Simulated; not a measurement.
Fl I, configuration [Rn] 5f14 6d9.5 7s2 7p2 6f0.5 (fractional occupations, a model configuration).

Method: Dirac Kohn-Sham, LDA (Slater exchange, Perdew-Wang correlation), spin-unpolarised, spherical densities, finite nucleus; open shells are shared between the two j in proportion to 2j + 1; Fermi nuclear charge, rms radius 6.1 fm (estimated from 0.836 A^(1/3) + 0.57 fm); computed with a radial shooting solver on a logarithmic mesh with Libxc functionals.

Energy parts (eV):
total: -1352993.56
kinetic: 1971222.87
electron-nucleus: -3783712.34
Hartree: 478680.38
exchange-correlation: -19184.47

Orbitals (lengths in bohr, moments of r in powers of bohr; <r^-3> diverges for s and p1/2; r(max) is where P^2 peaks; r(90%) holds 90 % of the orbital's charge):
orbital      occ.  eigenvalue (eV)    r(max)  r(90%)      <r^-3>  small-component weight
1s1/2           2        -200782.2  0.005027  0.0182           -                2.15e-01
2s1/2           2        -41161.35   0.03345  0.0631           -                5.34e-02
2p1/2           2        -40221.39   0.02145  0.0529           -                5.43e-02
2p3/2           4        -28221.70   0.03386  0.0713       79410                4.03e-02
3s1/2           2        -11078.09   0.09667   0.154           -                1.88e-02
3p1/2           2        -10593.37   0.08755   0.146           -                1.90e-02
3p3/2           4        -7683.688    0.1115   0.180       21770                1.48e-02
3d3/2           4        -6897.947   0.08411   0.159        3953                1.47e-02
3d5/2           6        -6412.216   0.08991   0.167        2585                1.38e-02
4s1/2           2        -3195.367    0.2143   0.319           -                7.37e-03
4p1/2           2        -2952.697    0.2082   0.316           -                7.32e-03
4p3/2           4        -2118.748    0.2519   0.377        6433                5.70e-03
4d3/2           4        -1735.336    0.2378   0.373        1148                5.47e-03
4d5/2           6        -1603.368    0.2489   0.389       722.0                5.15e-03
4f5/2           6        -1100.485    0.2027   0.370       197.7                4.79e-03
4f7/2           8        -1061.418    0.2074   0.377       178.3                4.66e-03
5s1/2           2        -848.5057    0.4257   0.616           -                2.83e-03
5p1/2           2        -738.0040    0.4283   0.629           -                2.73e-03
5p3/2           4        -495.0940    0.5101   0.751        1866                2.07e-03
5d3/2           4        -332.7677    0.5254   0.804       302.7                1.82e-03
5d5/2           6        -298.8460    0.5481   0.840       186.1                1.69e-03
6s1/2           2        -166.1133    0.8379    1.24           -                8.66e-04
6p1/2           2        -125.0454    0.8749    1.33           -                7.72e-04
5f5/2           6        -106.2457    0.5842   0.999       38.67                1.26e-03
5f7/2           8         -98.8555    0.5964    1.02       34.25                1.21e-03
6p3/2           4         -72.0728     1.066    1.66       381.7                5.14e-04
6d3/2         3.8         -24.4079     1.252    2.18       41.56                3.19e-04
6d5/2         5.7         -19.9400     1.326    2.35       23.80                2.77e-04
7s1/2           2         -19.4216     1.876    3.08           -                1.51e-04
7p1/2    0.666667         -10.4062     2.162    3.80           -                1.00e-04
7p3/2     1.33333          -5.4664     2.908    5.23       30.41                4.99e-05
6f5/2    0.214286          -0.2866     25.76    35.9  0.00008868                3.53e-07
6f7/2    0.285714          -0.2866     25.76    35.9  0.00008836                3.53e-07

The highest occupied level is 6f7/2 at -0.287 eV. The electron density at the nucleus is 4.175e+07 e/bohr^3. Summed over all electrons, <r^2> = 470.7 bohr^2, which gives a Langevin (diamagnetic) susceptibility term of -373 x 10^-6 cm^3/mol. The density falls to 0.001 e/bohr^3 at r = 4.63 bohr.

The run behind this took 0.28 s on one thread (processor not recorded).
